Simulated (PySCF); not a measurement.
An unknown is described by computed data only.

Elements present: C, H and P. Monoisotopic mass: 110.0285 u.

| Item | Value |
| --- | --- |
| Triplet | lowest triplet excitation (Tamm–Dancoff): 2.04 eV [TDA CAM-B3LYP/def2-SVPD] |
| NMR, other nuclei | isotropic shieldings of nuclei other than C and H, by class: 13 (1 P) ppm [GIAO PBE0/pcSseg-1] |
| Dipole | 0.78 D [CAM-B3LYP/def2-SVPD] |
| Polarisability | 104.3 au [CAM-B3LYP/def2-SVPD] |
| Rotational structure | rotational constants A, B, C: 3.546, 1.297, 0.985 GHz [GFN2-xTB] |
| 13C NMR | chemical shifts (computed TMS as zero) by class: 206.8 (1 C), 146.7 (1 C), 127.7 (1 C), 87.2 (1 C), 76.3 (1 C), 20.7 (1 C) ppm [GIAO PBE0/pcSseg-1] |

Gas-phase values; electronic properties from PySCF, density fitting. Levels stand in brackets. Isolated species at its GFN2-xTB geometry (one conformer only). Each NMR value is the plain mean over a class of atoms that symmetry, rotation or inversion makes alike.

Question: Which formula fits the mass and the elements?

Answer: C6H7P (calculated 110.0285). No other formula that holds each of these elements comes within 0.0003 u with a fitting electron parity and a possible valence count.

Question: Propose a structure and show how it fits.

Answer: Numbering: `[CH:1]#[C:2][CH2:3]/[P:4]=[CH:5]/[CH:6]=[CH2:7]`. 6 carbons fall into 6 classes; from least to most shielded: carbon bonded to C, P and H [C5] (206.8 ppm), alkene CH carbon [C6] (146.7 ppm), terminal =CH2 carbon [C7] (127.7 ppm), alkyne carbon [C2] (87.2 ppm), terminal alkyne carbon [C1] (76.3 ppm), sp3 carbon bound to phosphorus [C3] (20.7 ppm). The other shieldings belong to: 13 ppm, phosphorus bonded to 2 C [P4]. The optimised geometry has point group C1 and is an asymmetric top. Structure: `C#CC/P=C/C=C`. Computed isomers that give other values at the same levels: `Pc1ccccc1` (13C chemical shifts (computed TMS as zero) by class: 138.7 (1 C), 136.5 (2 C), 133.8 (2 C), 131.9 (1 C) ppm); `C#CP(C#C)CC` (13C chemical shifts (computed TMS as zero) by class: 100.3 (2 C), 86.4 (2 C), 32.5 (1 C), 12.4 (1 C) ppm); `P#CC1=CCCC1` (13C chemical shifts (computed TMS as zero) by class: 171.4 (1 C), 157.7 (1 C), 138.1 (1 C), 42.2 (1 C), 38.7 (1 C), 27.1 (1 C) ppm). The assignments are read from this structure; whether some other isomer fits the data as well wasn't checked.

Conformer computed: `[CH:1]#[C:2][CH2:3]/[P:4]=[CH:5]/[CH:6]=[CH2:7]`: C2–C3–P4–C5 -46°, P4–C5–C6–C7 -179°.

Wall times with 14 atoms in the input: PBE0/pcSseg-1 NMR shielding (4 runs), 13 to 43 s each; TDDFT CAM-B3LYP/def2-SVPD, 1.7 min. They ran on one thread of Arm Neoverse N1 or Arm Neoverse V2 (where recorded). This isn't a like-for-like benchmark. Some hosts were shared with other jobs.
